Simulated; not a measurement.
Reactions of `[OH][Ga]([OH])[O][SiH3]`.

Computed with an electronic-structure code on PBE0-D4/def2-TZVP structures; ΔE is electronic, products minus reactants. CCSD(T)/CBS adds triple-zeta CCSD(T) − MP2 to the extrapolated MP2 energy (def2 sets, frozen cores). This one scheme is used for every species. For Ga, Se outer-core shells are correlated without core-valence functions, which leaves a few kJ/mol of doubt a bond. Scalar relativity is left out up to krypton. Each species was taken in one conformer, which may not be the lowest. Close contacts that the SMILES don't draw, and that count in the energies: Se···Al 2.72 Å in `[OH][AlH][CH2][SeH]`.

Order these by ΔE at CCSD(T)/CBS, lowest first. (Best estimate.)
A. `[OH][Ga]([OH])[O][SiH3]` + `[OH][Al]([OH])[OH]` → `[OH][Al]([OH])[O][SiH3]` + `[OH][Ga]([OH])[OH]`
B. `[OH][Ga]([OH])[O][SiH3]` + `CCCO` → `CCCO[SiH3]` + `[OH][Ga]([OH])[OH]`
C. `[OH][Ga]([OH])[O][SiH3]` + `CB(N)[SiH3]` → `NB([SiH3])C[SiH3]` + `[OH][Ga]([OH])[OH]`
D. `[OH][Ga]([OH])[O][SiH3]` + `[SiH3]S[SiH2]S` → `[SiH3]S[SiH2]S[SiH3]` + `[OH][Ga]([OH])[OH]`
E. `[OH][Ga]([OH])[O][SiH3]` + `[OH][AlH][CH2][SeH]` → `[OH][Ga]([OH])[SeH]` + `[OH][AlH][CH2]O[SiH3]`
F. `[OH][Ga]([OH])[O][SiH3]` + `C[S][Al]([CH3])[F]` → `C[S][Al]([F])[SiH3]` + `C[O][Ga]([OH])[OH]`

A (-8.3 kJ/mol), B (+10.5 kJ/mol), D (+28.3 kJ/mol), E (+49.9 kJ/mol), C (+92.2 kJ/mol), F (+199.8 kJ/mol).

Largest T1 diagnostic: 0.014, for `[OH][Ga]([OH])[OH]`.

Wall times of runs on species here: PBE0-D4/def2-TZVP vibrational analysis (7 runs), 31 s to 3.9 min each. They ran on 2 to 4 threads of various AMD EPYC, Arm Neoverse and Intel Xeon processors (where recorded), plus one NVIDIA H100 GPU for one of the runs. Some shared hosts and GPUs; development build.
